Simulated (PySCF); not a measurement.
# Structure revision by computed shifts

A compound C5H6F3PSi gives the data below (simulated from a calculation) and was assigned the structure `C[Si@@H](P)C#CC(F)=C(F)F`.

$^{13}$C{$^{1}$H} NMR (computed): δ 209.5 (C), 169.8 (C), 149.1 (CH), 139.4 (C), 128.0 (CH2).

$^{1}$H NMR (600 MHz, computed): δ 7.91 (m, 1H), 5.80 (m, 1H), 5.63 (m, 1H), 4.51 (m, 3H).

- geometry: GFN2-xTB
- shieldings: GIAO PBE0/pcSseg-1
- program: PySCF 2.14
- no solvent, no relativistic terms, averaged over atoms made equivalent by symmetry, fast rotation or ring inversion, one computed conformer

Referencing at the same level of theory: TMS for $^{1}$H, $^{13}$C.

Problem. Compare with the shifts computed for the proposed structure, pairing carbons in order of shift.

Solution. Mapped SMILES: `[CH3:1][Si@@H:2]([PH2:3])[C:4]#[C:5][C:6]([F:7])=[C:8]([F:9])[F:10]`. Each H is labelled by its parent atom.

| atom | computed for proposal | given list | difference |
| --- | --- | --- | --- |
| C8 | 175.9 | 209.5 | -33.6 |
| C6 | 124.4 | 169.8 | -45.4 |
| C4 | 118.6 | 149.1 | -30.5 |
| C5 | 99.3 | 139.4 | -40.1 |
| C1 | -1.5 | 128.0 | -129.5 |

The rms difference is 67.1 ppm and the largest -129.5 ppm at C1 (methyl carbon bonded to Si). The carbon types in order of shift don't match either: C, C, C, C, CH3 for the proposal against C, C, CH, C, CH2 in the data. The proposal doesn't fit.

Problem. Which isomer fits?

Solution. `C(=C)/C([SiH3])=P\C(F)=C(F)F`.

1. δC 209.5: carbon double-bonded to a heavier main-group atom.
2. δC 169.8, 139.4: fully substituted alkene carbon.
3. δC 149.1: alkene CH; as expected for a trigonal carbon in a double bond.
4. δC 128.0: terminal =CH2 carbon; the olefinic region.

The data come from this structure; uniqueness wasn't tested.

Splittings by $^{19}$F and $^{31}$P in the carbon and heteronuclear signals aren't shown, as no couplings were computed. Shifts are as computed. Against solution values, carbons near 30 ppm lie about +3 ppm off and those near 130 ppm about +5 ppm. Of 1211 compounds with measured shifts, 218 miss one by over three times the rms of a fit or turn the order of signals round; such compounds aren't used in these exercises. Multiplicities follow the n + 1 count of equivalent neighbours, as no J values were calculated; m marks all less simple cases, F and P coupling included.

Cost: of two timed runs behind this (PBE0/pcSseg-1 NMR shielding; inputs of 16 atoms), the shorter took 64 s of wall time and the longer 2 min, on one thread of Intel Xeon at 2.5 GHz (where recorded). Some hosts were shared, so the times are rough.
